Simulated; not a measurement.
The numbers below are computed, except where a source is named.
Spin polarisation of the 5f9 shell in Bk. Start: [Rn] 5f(up 4.5, down 4.5) 7s2; electrons of 5f are moved from spin down to spin up, other shells keep equal spins. Code: a radial shooting solver on a logarithmic mesh with Libxc functionals. Model: scalar-relativistic Kohn-Sham, BLYP, spin-polarised, spherical densities, finite nucleus; Fermi nuclear charge, rms radius of each element as measured or else 0.836 A^(1/3) + 0.57 fm.

moment (Bohr magnetons)  E - E(0) (eV)  e(5f up) (eV)  e(5f down) (eV)  7s down minus up (eV)  6p down minus up (eV)
0                                0.000         -3.364           -3.364                  0.000                  0.000
1                               -0.133         -3.621           -3.087                  0.043                  0.361
2                               -0.533         -3.858           -2.792                  0.087                  0.721
3                               -1.199         -4.073           -2.479                  0.131                  1.080
4                               -2.127         -4.266           -2.148                  0.175                  1.437
5                               -3.317         -4.435           -1.798                  0.220                  1.791

At moment 5 the spin-polarisation energy is -3.317 eV and the 5f exchange splitting 2.637 eV, that is 0.527 eV per Bohr magneton; E = -I m^2/4 would give I = 0.531 eV.

Run times: 6 timed runs behind this needed 0.41 to 0.56 s of wall time each (median 0.43 s), on one thread (processor not recorded).
